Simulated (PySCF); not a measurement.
Os(Cp)2 (C10H10Os), SMILES [Os+2].[cH-]1cccc1.c1c[cH-]cc1 (of its parts, which are bonded in the computed structure), neutral, multiplicity 1.

Geometry optimised at PBE0-D3(BJ)/def2-SVP. The multiplicity is an assumed one; no other spin state was optimised. The isomer is the one that the SMILES or the coordinates give; other isomers of the formula were not compared. The def2 effective core potentials stand for the cores of Os; spin–orbit coupling is left out.

Calculation: PBE0-D3(BJ)/def2-SVP in PySCF.

Frequencies are harmonic and unscaled.

Modes within 1.5 cm⁻¹ of each other (mostly degenerate sets) share a row, with their intensities summed.

Computed harmonic wavenumbers and intensities:
```json
[
 {"mode": "1", "ν (cm⁻¹)": "43", "IR (km/mol)": "0.0", "moving atoms (share of kinetic energy)": "C 77 %, H 23 %"},
 {"mode": "2–3", "ν (cm⁻¹)": "148", "IR (km/mol)": "10.3", "moving atoms (share of kinetic energy)": "C 63 %, Os 22 %, H 15 %"},
 {"mode": "4", "ν (cm⁻¹)": "343", "IR (km/mol)": "9.9", "moving atoms (share of kinetic energy)": "C 52 %, Os 40 %"},
 {"mode": "5", "ν (cm⁻¹)": "355", "IR (km/mol)": "0.0", "moving atoms (share of kinetic energy)": "C 88 %, H 12 %"},
 {"mode": "6–7", "ν (cm⁻¹)": "411", "IR (km/mol)": "0.0", "moving atoms (share of kinetic energy)": "C 86 %, H 14 %"},
 {"mode": "8–9", "ν (cm⁻¹)": "434", "IR (km/mol)": "33.2", "moving atoms (share of kinetic energy)": "C 74 %, Os 18 %, H 8 %"},
 {"mode": "10–11", "ν (cm⁻¹)": "603", "IR (km/mol)": "0.0", "moving atoms (share of kinetic energy)": "C 84 %, H 16 %"},
 {"mode": "12–13", "ν (cm⁻¹)": "609", "IR (km/mol)": "0.0", "moving atoms (share of kinetic energy)": "C 85 %, H 15 %"},
 {"mode": "14–15", "ν (cm⁻¹)": "816", "IR (km/mol)": "0.0", "moving atoms (share of kinetic energy)": "C 82 %, H 18 %"},
 {"mode": "16–17", "ν (cm⁻¹)": "826", "IR (km/mol)": "0.0", "moving atoms (share of kinetic energy)": "H 84 %, C 16 %"},
 {"mode": "18", "ν (cm⁻¹)": "833", "IR (km/mol)": "55.9", "moving atoms (share of kinetic energy)": "H 89 %, C 11 %"},
 {"mode": "19–21", "ν (cm⁻¹)": "845", "IR (km/mol)": "0.0", "moving atoms (share of kinetic energy)": "H 88 %, C 12 %"},
 {"mode": "22–23", "ν (cm⁻¹)": "871", "IR (km/mol)": "2.5", "moving atoms (share of kinetic energy)": "H 83 %, C 17 %"},
 {"mode": "24–25", "ν (cm⁻¹)": "905", "IR (km/mol)": "0.0", "moving atoms (share of kinetic energy)": "H 77 %, C 23 %"},
 {"mode": "26–27", "ν (cm⁻¹)": "918", "IR (km/mol)": "0.0", "moving atoms (share of kinetic energy)": "H 81 %, C 19 %"},
 {"mode": "28–29", "ν (cm⁻¹)": "1008", "IR (km/mol)": "0.0", "moving atoms (share of kinetic energy)": "H 68 %, C 32 %"},
 {"mode": "30–31", "ν (cm⁻¹)": "1019", "IR (km/mol)": "41.1", "moving atoms (share of kinetic energy)": "H 69 %, C 31 %"},
 {"mode": "32–33", "ν (cm⁻¹)": "1056", "IR (km/mol)": "0.0", "moving atoms (share of kinetic energy)": "H 88 %, C 12 %"},
 {"mode": "34–35", "ν (cm⁻¹)": "1065", "IR (km/mol)": "0.0", "moving atoms (share of kinetic energy)": "H 87 %, C 13 %"},
 {"mode": "36", "ν (cm⁻¹)": "1139", "IR (km/mol)": "0.0", "moving atoms (share of kinetic energy)": "C 90 %, H 10 %"},
 {"mode": "37", "ν (cm⁻¹)": "1141", "IR (km/mol)": "34.3", "moving atoms (share of kinetic energy)": "C 90 %, H 10 %"},
 {"mode": "38–39", "ν (cm⁻¹)": "1265", "IR (km/mol)": "0.0", "moving atoms (share of kinetic energy)": "H 77 %, C 23 %"},
 {"mode": "40–41", "ν (cm⁻¹)": "1414", "IR (km/mol)": "0.0", "moving atoms (share of kinetic energy)": "C 91 %, H 9 %"},
 {"mode": "42–43", "ν (cm⁻¹)": "1436", "IR (km/mol)": "0.0", "moving atoms (share of kinetic energy)": "C 92 %, H 8 %"},
 {"mode": "44–45", "ν (cm⁻¹)": "1451", "IR (km/mol)": "0.0", "moving atoms (share of kinetic energy)": "C 68 %, H 32 %"},
 {"mode": "46–47", "ν (cm⁻¹)": "1452", "IR (km/mol)": "10.1", "moving atoms (share of kinetic energy)": "C 69 %, H 31 %"},
 {"mode": "48–51", "ν (cm⁻¹)": "3261", "IR (km/mol)": "0.0", "moving atoms (share of kinetic energy)": "H 92 %, C 8 %"},
 {"mode": "52–55", "ν (cm⁻¹)": "3274", "IR (km/mol)": "4.7", "moving atoms (share of kinetic energy)": "H 91 %, C 9 %"},
 {"mode": "56–57", "ν (cm⁻¹)": "3284", "IR (km/mol)": "1.5", "moving atoms (share of kinetic energy)": "H 90 %, C 10 %"}
]
```
